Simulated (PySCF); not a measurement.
**Distorted geometries of [Tl(NC)2]−**

[Tl(NC)2]− (singlet). PySCF 2.14.0, RKS r2SCAN, Tl def2-SVP with ECP60, N def2-SVP, C def2-SVP; non-relativistic Hamiltonian with scalar-relativistic core potentials where named; density fitting; no spin-orbit coupling. Relaxed geometry:

```xyz
5

Tl    0.0000    0.0000   -0.6784
N     1.7978    0.0000    0.9209
C     2.9229    0.0000    1.2862
N    -1.7978    0.0000    0.9209
C    -2.9229    0.0000    1.2862
```

Problem. Order these distorted geometries by energy above the relaxed one, lowest first.
A.
```xyz
5

Tl   -0.0187    0.0230   -0.7586
N     1.9324    0.0717    0.9515
C     2.8769   -0.1017    1.1767
N    -1.8130    0.2014    0.9724
C    -2.9777   -0.1944    1.3937
```
B.
```xyz
5

Tl   -0.0179   -0.0125   -0.7810
N     1.7943   -0.0181    0.9017
C     2.9419    0.0563    1.3989
N    -1.7714   -0.0599    0.9649
C    -2.9468    0.0341    1.2512
```
C.
```xyz
5

Tl   -0.0396   -0.0438   -0.7176
N     1.8339    0.0683    1.0178
C     2.9047   -0.0347    1.3110
N    -1.8615   -0.0028    0.8599
C    -2.8374    0.0129    1.2645
```

Solution. B (0.32 eV), C (1.49 eV), A (4.00 eV).

Problem. Which forces (eV/Å) act in the one that lies 1.49 eV up?

Solution. 
```
Tl    0.40   0.05   0.51
N    -9.28   0.79  -2.91
C     8.87  -0.83   2.47
N    19.34  -0.31  -8.09
C   -19.32   0.31   8.02
```
Forces carry noise of the integration grid, about 0.01 to 0.03 eV/Å.

No frequency check is given that shows the relaxed geometry to be a minimum.

Run times: 4 timed runs behind this (inputs of 5 atoms) took 2.6 to 30 s of wall time each, on 2 threads of Arm Neoverse V1. The hosts were shared, so the times are rough.
